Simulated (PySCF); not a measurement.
# Working out the ionisation energy of At

At [Xe] 4f14 5d10 6s2 6p5 (2P) → At⁺ [Xe] 4f14 5d10 6s2 6p4 (3P). Calculation: PySCF 2.14, in def2-QZVPPD with the def2 core potential (60 electrons); scalar relativity through the core potential. Frozen: nothing. Energies in hartree (1 hartree = 27.21139 eV):

| part | At (lower) | At⁺ (upper) |
| --- | --- | --- |
| UHF | -261.361369 | -261.031658 |
| MP2 opposite-spin | -0.459018 | -0.433292 |
| MP2 same-spin | -0.250925 | -0.241003 |

Question: What does Hartree-Fock give?

Answer: (-261.031658) − (-261.361369) = 0.329711 hartree = 8.972 eV.

Question: What do MP2 and SCS-MP2 (6/5 opposite-spin, 1/3 same-spin) give?

Answer: The opposite-spin parts differ by 0.700 eV and the same-spin parts by 0.270 eV. MP2: 8.972 + (0.700) + (0.270) = 9.942 eV. SCS-MP2: 8.972 + 1.2 × (0.700) + (0.270)/3 = 9.902 eV.

Reference: 9.318 eV (measured; NIST Atomic Spectra Database, ionization energies), between the lowest levels; spin-orbit coupling is absent from the calculation.

What remains against the reference includes basis incompleteness and correlation beyond second order.
